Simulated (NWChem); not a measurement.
```json
[
 {"": "A", "SMILES": "[BeH][Cl]", "formula": "BeHCl", "geometry optimised at": "PBE0/def2-SVP"},
 {"": "B", "SMILES": "[Be]([Cl])[I]", "formula": "BeICl", "geometry optimised at": "PBE0/def2-SVP"},
 {"": "C", "SMILES": "[SeH][TeH]", "formula": "H2TeSe", "geometry optimised at": "PBE0/def2-SVP"},
 {"": "D", "SMILES": "[Cl][Be][Br]", "formula": "BeBrCl", "geometry optimised at": "PBE0/def2-SVP"}
]
```

Problem. Rank by lowest singlet excitation energy, lowest first, as NWChem gives it at PBE0/def2-SVPD, TDA; def2 core potentials past Kr.

Solution. C (3.21 eV), B (5.98 eV), D (6.99 eV), A (7.49 eV)
